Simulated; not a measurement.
Species: difluoro(methoxy)borane, CH3BF2O, net charge 0, singlet state. SMILES: COB(F)F
Geometry from a B3LYP-D3(BJ)/def2-TZVP optimisation:
```
O
B 1 1.3394
F 2 1.3257 1 119.33
F 2 1.3340 3 117.66 1 -179.99
C 1 1.4285 2 123.18 3 179.98
H 5 1.0893 1 108.31 2 121.60
H 5 1.0894 6 109.19 1 -117.82
H 5 1.0898 6 109.67 7 -120.18
```
Charge 0, spin multiplicity 1.

Atomisation energy built up term by term with the program (kcal/mol; UHF references for open shells; valence terms freeze the core; atomic spin-orbit terms are left out). Basis-set limits of correlation are two-point, X^-3; Hartree-Fock from the larger set.

```
term                                          basis  kcal/mol
-----------------------  --------------------------  --------
Hartree-Fock                                cc-pVQZ         ?
CCSD correlation               CBS(cc-pVTZ,cc-pVQZ)    194.17
(T)                            CBS(cc-pVTZ,cc-pVQZ)         ?
core correlation                          cc-pwCVTZ      3.08
scalar relativity (X2C)  cc-pVTZ-DK against cc-pVTZ     -0.98
sum: De                                                     ?
```

**Question.** Some entries are withheld; supply them.

**Answer.** 
- Hartree-Fock, kcal/mol: 631.51
- (T), kcal/mol: 13.85
- sum: De, kcal/mol: 841.6
